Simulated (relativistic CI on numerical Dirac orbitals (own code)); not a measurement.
## Energy levels of Hs XVI

These numbers are calculated, not measured: Dirac-Coulomb-Breit CI, KLI orbitals optimised for each configuration, QED by a radiative potential, unscaled Slater integrals (own radial code, finite nucleus).

Configurations in the expansion (outside the closed core [Xe] 4f14 5d10 6p6): 5f7 6s2, 5f9, 5f8 6s, 5f6 6s2 7s, 5f5 6s2 7s2, 5f7 7s2. Levels of other configurations are missing.

```csv
No.,Configuration,Term,J,E (eV),%,Landé g,Lifetime (s)
41,5f7 6s2,6G°,9/2,13.5766,22,1.064,6.36e-04
42,5f7 6s2,6P°,7/2,13.7625,17,1.206,2.24e-04
43,5f7 6s2,6F°,5/2,13.7962,26,1.062,7.85e-04
44,5f7 6s2,2I°,11/2,14.0280,22,1.058,8.60e-04
45,5f7 6s2,6F°,3/2,14.0576,38,0.768,8.38e-04
46,5f7 6s2,4G°,7/2,14.0809,28,0.993,8.09e-04
47,5f7 6s2,6H°,15/2,14.2790,25,1.100,1.11e-03
48,5f7 6s2,4K°,15/2,14.3884,32,1.100,1.30e-03
49,5f7 6s2,4I°,13/2,14.3911,21,1.073,1.41e-03
50,5f7 6s2,4L°,17/2,14.4684,32,1.039,2.05e-03
51,5f7 6s2,2H°,9/2,14.5410,26,1.040,1.00e-03
52,5f7 6s2,6G°,7/2,14.7129,20,1.027,9.04e-04
53,5f7 6s2,4H°,11/2,14.7790,28,1.089,9.53e-04
54,5f7 6s2,4H°,9/2,14.8034,20,1.058,7.72e-04
55,5f7 6s2,4L°,19/2,14.8469,29,1.062,1.26e-02
56,5f7 6s2,4I°,13/2,14.8671,32,1.060,3.35e-03
57,5f7 6s2,4D°,3/2,14.9994,50,1.059,6.20e-04
58,5f7 6s2,4L°,17/2,15.0040,29,1.064,1.29e-03
59,5f7 6s2,2I°,13/2,15.0191,20,1.058,1.33e-03
60,5f7 6s2,4D°,1/2,15.0219,78,0.218,2.83e-03
61,5f7 6s2,4G°,9/2,15.1062,32,1.155,4.12e-04
62,5f7 6s2,4H°,7/2,15.2555,22,1.080,5.98e-04
63,5f7 6s2,4G°,5/2,15.4066,39,0.774,1.50e-03
64,5f7 6s2,4G°,11/2,15.6427,25,1.063,7.85e-04
65,5f7 6s2,6P°,5/2,15.9393,19,1.174,2.41e-04
66,5f7 6s2,4G°,7/2,15.9509,30,0.976,6.62e-04
67,5f7 6s2,4H°,11/2,15.9847,17,1.145,5.05e-04
68,5f7 6s2,4D°,5/2,15.9977,34,1.275,5.52e-04
69,5f7 6s2,2L°,17/2,16.0679,28,1.051,5.42e-04
70,5f7 6s2,2I°,13/2,16.1742,21,1.052,5.84e-04
```

Energies count from the lowest computed level; ° marks odd parity; lifetimes are radiative, by E1, M1, E2, M2 decay to levels of this space only.

The mean weight of the leading LS term, summed over parents, in these 30 levels is 29 %, and that of the leading jj configuration (from the same eigenvectors) 71 %, so jj coupling describes them better and the LS labels are nominal.

At this charge energies of transitions that change n are usually good to better than 1 %, and those within a shell (Δn = 0) to a few per cent. Terms inside the open d or f shell come out 10 to 20 % too wide with unscaled integrals. Levels and lines within the n = 5 or 6 shells can be off by up to 10 % or somewhat more, and those that change n by about 2 %, since core polarisation is missing.

LS names give the leading component of a level, which can be under half, so a name can repeat, a term be missing and a line seem to break the LS rules.

The run behind this needed 1.3 s of wall time on one thread (processor not recorded).
